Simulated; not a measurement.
Results of a calculation; reference values are marked as such.
The barium ion Ba+, configuration [Kr] 4d10 5s1 5p6 6s1 5d1 (not the ground configuration). Level of theory: Dirac Kohn-Sham, PBEsol, spin-unpolarised, spherical densities, finite nucleus; open shells fill j = l - 1/2 first; Fermi nuclear charge, rms radius 4.8378 fm (a radial shooting solver on a logarithmic mesh with Libxc functionals).

X-ray form factor f0, the Fourier transform of the density (f0(0) = 55):

| sin(theta)/lambda (1/angstrom) | f0 (electrons) |
|---|---|
| 0.05 | 53.814 |
| 0.1 | 50.982 |
| 0.15 | 47.652 |
| 0.2 | 44.380 |
| 0.25 | 41.332 |
| 0.3 | 38.568 |
| 0.4 | 33.875 |
| 0.5 | 29.998 |
| 0.6 | 26.673 |
| 0.8 | 21.540 |
| 1 | 18.217 |
| 1.25 | 15.454 |
| 1.5 | 13.164 |
| 2 | 9.214 |

Cost: the calculation behind this took 0.19 s (wall time) on one thread of Arm Neoverse N1. The host was shared with other jobs, which can slow a run.
